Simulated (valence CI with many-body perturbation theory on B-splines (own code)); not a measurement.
**Forbidden lines of Bk⁵⁶⁺**

Calculated by configuration interaction combined with many-body perturbation theory (CI+MBPT): five valence electrons over a frozen Dirac-Fock core [Kr], radial functions for each j: 7 s, 7 p, 8 d, 6 f, 4 g, 1 h, with the one-electron correlation potential Σ1, the two-electron term Σ2, the three-electron term Σ3, Breit, model QED; selected CI, second order for the rest (own B-spline code, finite nucleus).

The last digits are not significant, and no measured levels were compared; by estimate large intervals hold to a few tenths of a per cent, small ones and those within an open d or f shell to about a per cent. The list stops below the first excitations out of the core. Only levels of the ground parity were solved; by the run's estimate the other parity begins above the list, which can be wrong where configurations are misplaced.

Lines 1 to 50 of 81 in falling wavelength, among levels below 1620900 cm⁻¹, chosen from the decays that carry over 1 % of a level's rate. Wavelengths and rates use the calculated energies. Electric multipoles are in the length gauge, E1 and E2 with the static RPA response of the core. Weak lines are less certain than strong ones. Lines between different terms over intervals too small for the method are left out, as are lines whose strength nearly cancels. Branching is blank where the lifetime is uncertain.

Levels are named by their leading jj configuration (3d3/2^4 stands for four electrons in 3d with j = 3/2), which in mixed levels can hold well under half, so a name can repeat and another be missing. Letters in brackets count levels of one name in rising energy.

| λ vac (Å) | Upper | Lower | Type | A (s⁻¹) | Branch % |
| --- | --- | --- | --- | --- | --- |
| 9351 | (4d3/2^3 4d5/2^2) J=11/2 | (4d3/2^3 4d5/2^2) J=7/2 [a] | E2 | 2.27e-07 |  |
| 4281 | (4d3/2^3 4d5/2^2) J=9/2 | (4d3/2^3 4d5/2^2) J=11/2 | M1 | 8.68e+01 | 3.0 |
| 2937 | (4d3/2^3 4d5/2^2) J=9/2 | (4d3/2^3 4d5/2^2) J=7/2 [a] | M1 | 3.11e+02 | 10.8 |
| 1549 | (4d3/2^3 4d5/2^2) J=1/2 | (4d3/2^3 4d5/2^2) J=3/2 [a] | M1 | 4.48e+03 | 36.5 |
| 962.5 | (4d3/2^3 4d5/2^2) J=5/2 [b] | (4d3/2^3 4d5/2^2) J=5/2 [a] | M1 | 6.09e+03 | 9.8 |
| 676.1 | (4d3/2^3 4d5/2^2) J=3/2 [b] | (4d3/2^3 4d5/2^2) J=3/2 [a] | M1 | 4.84e+03 | 1.7 |
| 480.1 | (4d3/2^3 4d5/2^2) J=3/2 [b] | (4d3/2^3 4d5/2^2) J=5/2 [a] | M1 | 3.40e+03 | 1.2 |
| 218.5 | (4d3/2^2 4d5/2^3) J=1/2 [a] | (4d3/2^3 4d5/2^2) J=3/2 [b] | M1 | 4.95e+05 | 7.6 |
| 214.2 | (4d3/2^2 4d5/2^3) J=3/2 [a] | (4d3/2^3 4d5/2^2) J=3/2 [b] | M1 | 2.28e+05 | 2.8 |
| 212.6 | (4d3/2^2 4d5/2^3) J=5/2 [b] | (4d3/2^3 4d5/2^2) J=3/2 [b] | M1 | 2.39e+05 | 5.0 |
| 194.3 | (4d3/2^2 4d5/2^3) J=3/2 [b] | (4d3/2^3 4d5/2^2) J=3/2 [b] | M1 | 2.55e+04 | 1.2 |
| 194.3 | (4d3/2^2 4d5/2^3) J=5/2 [c] | (4d3/2^3 4d5/2^2) J=3/2 [b] | M1 | 1.26e+06 | 22.0 |
| 190.5 | (4d3/2^2 4d5/2^3) J=9/2 [a] | (4d3/2^3 4d5/2^2) J=7/2 [b] | M1 | 4.57e+05 | 13.1 |
| 188.7 | (4d3/2^2 4d5/2^3) J=7/2 [a] | (4d3/2^3 4d5/2^2) J=5/2 [b] | M1 | 8.32e+05 | 16.0 |
| 188.5 | (4d3/2^2 4d5/2^3) J=5/2 [a] | (4d3/2^3 4d5/2^2) J=3/2 [a] | M1 | 2.56e+05 | 2.9 |
| 185.6 | (4d3/2^2 4d5/2^3) J=5/2 [a] | (4d3/2^3 4d5/2^2) J=7/2 [a] | M1 | 5.55e+05 | 6.2 |
| 184.8 | (4d3/2^2 4d5/2^3) J=1/2 [a] | (4d3/2^3 4d5/2^2) J=1/2 | M1 | 1.61e+06 | 24.6 |
| 183.8 | (4d3/2^2 4d5/2^3) J=1/2 [b] | (4d3/2^3 4d5/2^2) J=3/2 [b] | M1 | 1.80e+05 | 4.6 |
| 183.3 | (4d3/2^3 4d5/2^2) J=5/2 [a] | (4d3/2^4 4d5/2) J=5/2 | M1 | 4.78e+06 | 100.0 |
| 182.6 | (4d3/2^2 4d5/2^3) J=7/2 [a] | (4d3/2^3 4d5/2^2) J=9/2 | M1 | 1.16e+06 | 22.3 |
| 181.7 | (4d3/2^2 4d5/2^3) J=3/2 [a] | (4d3/2^3 4d5/2^2) J=1/2 | M1 | 4.56e+05 | 5.5 |
| 180.6 | (4d3/2^2 4d5/2^3) J=11/2 | (4d3/2^3 4d5/2^2) J=9/2 | M1 | 5.07e+05 | 14.5 |
| 179.6 | (4d3/2^2 4d5/2^3) J=5/2 [b] | (4d3/2^3 4d5/2^2) J=7/2 [b] | M1 | 4.94e+05 | 10.4 |
| 178.3 | (4d3/2^2 4d5/2^3) J=9/2 [a] | (4d3/2^3 4d5/2^2) J=9/2 | M1 | 4.79e+04 | 1.4 |
| 175.0 | (4d3/2^2 4d5/2^3) J=3/2 [a] | (4d3/2^3 4d5/2^2) J=5/2 [b] | M1 | 1.42e+06 | 17.2 |
| 174.0 | (4d3/2^2 4d5/2^3) J=5/2 [b] | (4d3/2^3 4d5/2^2) J=5/2 [b] | M1 | 1.68e+06 | 35.2 |
| 173.3 | (4d3/2^2 4d5/2^3) J=11/2 | (4d3/2^3 4d5/2^2) J=11/2 | M1 | 2.98e+06 | 85.4 |
| 171.9 | (4d3/2^2 4d5/2^3) J=7/2 [a] | (4d3/2^3 4d5/2^2) J=7/2 [a] | M1 | 1.88e+06 | 36.0 |
| 171.2 | (4d3/2^2 4d5/2^3) J=9/2 [a] | (4d3/2^3 4d5/2^2) J=11/2 | M1 | 1.16e+06 | 33.1 |
| 171.0 | (4d3/2^2 4d5/2^3) J=9/2 [b] | (4d3/2^3 4d5/2^2) J=7/2 [b] | M1 | 4.96e+05 | 9.6 |
| 169.2 | (4d3/2^2 4d5/2^3) J=5/2 [a] | (4d3/2^3 4d5/2^2) J=5/2 [a] | M1 | 8.06e+06 | 90.5 |
| 168.3 | (4d3/2^2 4d5/2^3) J=7/2 [b] | (4d3/2^3 4d5/2^2) J=7/2 [b] | M1 | 5.75e+05 | 34.2 |
| 168.1 | (4d3/2^2 4d5/2^3) J=9/2 [a] | (4d3/2^3 4d5/2^2) J=7/2 [a] | M1 | 1.82e+06 | 52.2 |
| 167.3 | (4d3/2^3 4d5/2^2) J=7/2 [a] | (4d3/2^4 4d5/2) J=5/2 | M1 | 2.12e+06 | 99.8 |
| 167.3 | (4d3/2^2 4d5/2^3) J=3/2 [b] | (4d3/2^3 4d5/2^2) J=1/2 | M1 | 2.63e+05 | 12.0 |
| 166.4 | (4d3/2^2 4d5/2^3) J=5/2 [c] | (4d3/2^3 4d5/2^2) J=7/2 [b] | M1 | 1.75e+06 | 30.4 |
| 165.5 | (4d3/2^2 4d5/2^3) J=13/2 | (4d3/2^3 4d5/2^2) J=11/2 | M1 | 6.80e+05 | 99.5 |
| 165.1 | (4d3/2^2 4d5/2^3) J=1/2 [a] | (4d3/2^3 4d5/2^2) J=3/2 [a] | M1 | 4.44e+06 | 67.8 |
| 165.0 | (4d3/2^3 4d5/2^2) J=3/2 [a] | (4d3/2^4 4d5/2) J=5/2 | M1 | 4.38e+06 | 100.0 |
| 163.3 | (4d3/2^2 4d5/2^3) J=7/2 [b] | (4d3/2^3 4d5/2^2) J=5/2 [b] | M1 | 9.02e+04 | 5.4 |
| 162.6 | (4d3/2^2 4d5/2^3) J=3/2 [a] | (4d3/2^3 4d5/2^2) J=3/2 [a] | M1 | 4.04e+06 | 49.0 |
| 161.7 | (4d3/2^2 4d5/2^3) J=5/2 [b] | (4d3/2^3 4d5/2^2) J=3/2 [a] | M1 | 6.77e+05 | 14.2 |
| 161.6 | (4d3/2^2 4d5/2^3) J=3/2 [b] | (4d3/2^3 4d5/2^2) J=5/2 [b] | M1 | 1.34e+06 | 61.2 |
| 161.5 | (4d3/2^2 4d5/2^3) J=5/2 [c] | (4d3/2^3 4d5/2^2) J=5/2 [b] | M1 | 1.71e+05 | 3.0 |
| 161.2 | (4d3/2^2 4d5/2^3) J=9/2 [b] | (4d3/2^3 4d5/2^2) J=9/2 | M1 | 2.95e+06 | 57.0 |
| 159.6 | (4d3/2^2 4d5/2^3) J=5/2 [b] | (4d3/2^3 4d5/2^2) J=7/2 [a] | M1 | 1.62e+06 | 33.9 |
| 159.4 | (4d3/2^2 4d5/2^3) J=1/2 [b] | (4d3/2^3 4d5/2^2) J=1/2 | M1 | 2.02e+06 | 51.3 |
| 158.7 | (4d3/2^2 4d5/2^3) J=7/2 [b] | (4d3/2^3 4d5/2^2) J=9/2 | M1 | 9.23e+05 | 54.9 |
| 158.3 | (4d3/2^3 4d5/2^2) J=9/2 | (4d3/2^4 4d5/2) J=5/2 | E2 | 2.49e+03 | 86.2 |
| 157.8 | (4d3/2^2 4d5/2^3) J=7/2 [a] | (4d3/2^3 4d5/2^2) J=5/2 [a] | M1 | 1.29e+06 | 24.8 |

Run time: the calculation behind this took 3 min of wall time on one thread of Arm Neoverse V2. The host was shared with other jobs.
